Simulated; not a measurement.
A set of 12 reactions (group exchange), with CCSD(T)/CBS values in kJ/mol:

```
                                                                               reaction      ΔE
                                   `CNC(C)F` + `C[SiH](S)S` → `C[Si](C)(S)S` + `CC(N)F`   -77.4
                      `CB([SiH3])Cl` + `FC1C[SiH2]1` → `F[C@H]1C[Si@H]1[SiH3]` + `CBCl`   -32.6
`[SiH3][CH](S)[SbH2]` + `C[CH2][AlH][AlH2]` → `C[CH2][AlH][AlH][SiH3]` + `S[CH2][SbH2]`    -6.7
            `F[Si](F)(Cl)N[SiH2]Cl` + `CO[SiH3]` → `CO[SiH2][SiH2]Cl` + `N[Si](F)(F)Cl`    73.0
                                      `NC[Se][SiH3]` + `BCl` → `[SiH3][Se]BCl` + CH₃NH₂  -111.6
                              `NC[SiH]([SiH3])S` + `CNCF` → `F[SiH]([SiH3])S` + `CNCCN`  -162.2
                                `N[B]([SiH3])[SbH2]` + `BC` → `BCB(N)[SiH3]` + `[SbH3]`     1.9
          `N[SiH](N)[SiH3]` + `[CH3][SnH2][Cl]` → `[CH3][SnH]([SiH3])[Cl]` + `N[SiH2]N`   -41.0
                                     `B[NH][AlH][Cl]` + `CCF` → `B[NH][AlH2]` + `FCCCl`   230.9
                                 `C[CH](S)[SbH2]` + `C1CC1` → `CC1CC1` + `S[CH2][SbH2]`    -1.9
                    `C=C=C[SiH2]C` + `FC1OCN1[SiH3]` → `C=C=C[SiH2][SiH3]` + `CN1COC1F`   109.8
                 `C[O][Sn]([SH])([Cl])[Cl]` + CH₄ → `[CH3][Sn]([SH])([Cl])[Cl]` + CH₃OH    27.9
```

Isolated molecules relaxed with PBE0-D4/def2-TZVP; ΔE leaves out vibrations. CCSD(T)/CBS is the MP2 limit (def2-TZVPP, def2-QZVPP) plus CCSD(T) − MP2 in def2-TZVPP, frozen cores. This one scheme is used for every species. Functionals use def2-TZVPP. def2 core potentials past Kr. For Sb, Se, Sn outer-core shells are correlated without core-valence functions, which leaves a few kJ/mol of doubt a bond. Scalar relativity is left out up to krypton. Each species was taken in one conformer, which may not be the lowest. Close contacts that the SMILES don't draw, and that count in the energies: H···Al 1.99 Å in `B[NH][AlH][Cl]`.

**Question.** Give the mean, mean absolute and largest difference (level minus CCSD(T)/CBS, kJ/mol) for: PBE-D4, r2SCAN-D4, PBE0-D4, B2PLYP, PBE, HF/def2-TZVPP, CCSD/def2-TZVPP, CCSD(T)/def2-TZVPP, HF/def2-QZVPP, MP2/def2-QZVPP, SCS-MP2/def2-QZVPP, HF/CBS(def2), MP2/CBS(def2), CCSD/CBS(def2). (Estimate.)

**Answer.** The program gave:
```
             level  mean  mean absolute  largest
            PBE-D4  -2.9            8.4     21.4
         r2SCAN-D4  -0.6            5.4      9.3
           PBE0-D4  -2.8            6.8     15.2
            B2PLYP  -0.6            2.7     -6.0
               PBE  -4.5           10.0    -21.9
     HF/def2-TZVPP  -0.7            6.3    -13.6
   CCSD/def2-TZVPP  -0.8            3.0     -6.4
CCSD(T)/def2-TZVPP  -0.4            2.7     -6.4
     HF/def2-QZVPP  -0.4            6.6    -13.1
    MP2/def2-QZVPP   1.7            4.7     11.0
SCS-MP2/def2-QZVPP   1.6            3.6      9.0
      HF/CBS(def2)  -0.4            6.6    -13.0
     MP2/CBS(def2)   1.7            5.4     11.8
    CCSD/CBS(def2)  -0.5            1.2     -2.4
```

The largest T1 diagnostic in the set is 0.014, for `N[B]([SiH3])[SbH2]` (customary mark 0.02).

CCSD(T)/CBS is a level of theory with its own doubt, and the functionals carry their triple-zeta basis error, so these figures describe this set and don't rank the functionals.

Wall-clock times of runs on species here (4 to 15 atoms): PBE-D4/def2-TZVPP single point (47 runs), 0.3 to 8 s each on 2 to 4 threads, plus one NVIDIA H100 GPU for 3 of the runs; PBE0-D4/def2-TZVPP single point (47 runs), 0.25 to 8.5 s each on 2 to 4 threads, plus one NVIDIA H100 GPU for 3 of the runs; CCSD(T)/def2-QZVPP single point (9 runs), 4.8 s to 2.6 min each on 2 to 3 threads, plus one NVIDIA H100 GPU for 5 of the runs; MP2/def2-QZVPP single point (38 runs), 4.9 to 53 s each on 2 to 4 threads, plus one NVIDIA H100 GPU for 2 of the runs; CCSD(T)/def2-TZVPP single point (47 runs), 0.55 s to 15 min each on 2 to 4 threads, plus one NVIDIA H100 GPU for 6 of the runs; PBE0-D4/def2-TZVP vibrational analysis (34 runs), 1.7 s to 7.9 min each on 2 to 4 threads, plus one NVIDIA H100 GPU for one of the runs. They ran on various AMD EPYC, Arm Neoverse and Intel Xeon processors (where recorded). Some hosts and some GPUs were shared, so the times are rough. The program was a development build.
